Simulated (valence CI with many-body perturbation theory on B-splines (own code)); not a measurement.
The numbers below are computed, except where a source is named.
**Cm XXV: magnetic and hyperfine properties of the levels**

Method: valence CI with perturbative core correlation (CI+MBPT): four valence electrons over a frozen Dirac-Fock core [Xe] 4f14, radial functions for each j: 9 s, 9 p, 10 d, 8 f, 5 g, 3 h, 1 i, with the one-electron correlation potential Σ1 (screened to all orders), the two-electron term Σ2, the three-electron term Σ3, Breit, model QED; selected single and double excitations, second order for the rest (own B-spline code, finite nucleus).

No measured levels were compared; by estimate terms of the open shell hold to 2 to 4 % of their energy, and close levels can change places. Only levels of the ground parity were solved; by the run's estimate the other parity begins above the list, which can be wrong where configurations are misplaced.

A/g_I is the dipole constant over the nuclear g factor μ/I (μ in nuclear magnetons, uniformly magnetised nucleus), B/Q the quadrupole constant per barn. Both hold the static response of the core; the bare values leave it out. Large factors of s and p1/2 electrons are usually good to 5 to 10 %; those of open d and f shells near neutrality can be off by tens of per cent, and small factors of p3/2, d and f electrons come from cancelling terms and can be off by a factor of two or in sign, in half-filled shells by more. B is blank for J = 1/2, where it vanishes, and for nearly pure S terms. Energies count from the lowest level. Levels with J = 0 are left out.

Levels are named by their leading jj configuration (3d3/2^4 stands for four electrons in 3d with j = 3/2), which in mixed levels can hold well under half, so a name can repeat and another be missing. Letters in brackets count levels of one name in rising energy.

```csv
Level,E (eV),g,A/g_I (MHz),A/g_I bare,B/Q (MHz/b),B/Q bare
(5d3/2^3 5d5/2) J=1,11.834,1.499,-3960,-1430,3010,2660
(5d3/2^3 5d5/2) J=4,14.936,1.072,8450,9170,-302,-706
(5d3/2^3 5d5/2) J=2,15.228,1.225,4420,5870,9760,8840
(5d3/2^3 5d5/2) J=3,16.050,1.134,7080,8140,7450,6600
(5d3/2^2 5d5/2^2) J=2 [a],26.072,1.266,1080,2300,6260,5740
(5d3/2^2 5d5/2^2) J=4 [a],26.706,1.153,6190,7250,-4910,-4730
(5d3/2^2 5d5/2^2) J=3 [a],26.951,1.175,4800,5840,1480,1310
(5d3/2^2 5d5/2^2) J=5,28.148,1.086,7610,8290,8340,7430
(5d3/2^2 5d5/2^2) J=1,28.949,1.090,8840,9790,1370,1160
(5d3/2^2 5d5/2^2) J=6,29.052,1.077,8150,8850,10400,9270
(5d3/2^2 5d5/2^2) J=3 [b],29.874,1.078,8700,9510,2270,2050
(5d3/2^2 5d5/2^2) J=4 [b],30.125,1.035,9070,9530,-2350,-1990
(5d3/2^2 5d5/2^2) J=2 [b],30.337,1.084,7910,8620,4480,4030
(5d3/2^2 5d5/2^2) J=2 [c],33.290,0.987,11200,11600,-1860,-1790
(5d3/2^2 5d5/2^2) J=4 [c],34.293,1.194,5070,6330,16600,15100
(5d3/2^2 5d5/2^2) J=2 [d],37.013,1.131,7300,8350,-5260,-4640
(5d3/2 5d5/2^3) J=4 [a],40.926,1.164,4990,5940,-9890,-9080
(5d3/2 5d5/2^3) J=3 [a],41.115,1.198,3430,4430,1770,1790
(5d3/2 5d5/2^3) J=1 [a],42.267,0.987,8380,8230,3630,3150
(5d3/2 5d5/2^3) J=5,42.686,1.143,6180,7140,-6450,-5920
(5d3/2 5d5/2^3) J=6,43.001,1.085,7530,8190,13200,12100
(5d3/2 5d5/2^3) J=2 [a],44.415,1.065,8660,9330,7630,6690
(5d3/2 5d5/2^3) J=3 [b],44.941,1.091,7480,8180,3020,3020
(5d3/2 5d5/2^3) J=1 [b],48.057,1.418,-940,1400,-6450,-5730
(5d3/2 5d5/2^3) J=3 [c],48.163,1.062,8390,8970,13000,11600
(5d3/2 5d5/2^3) J=4 [b],48.569,1.052,8570,9090,12900,11800
(5d3/2 5d5/2^3) J=2 [b],49.259,1.123,6910,7820,-17000,-15400
(5d5/2^4) J=4,57.332,1.166,4890,5850,-11100,-9900
(5d5/2^4) J=2,59.556,1.104,5690,6180,7600,6770
```

The calculation behind this needed 2.7 min of wall time on one thread of Arm Neoverse V2. The host was shared with other jobs, which can slow a run.
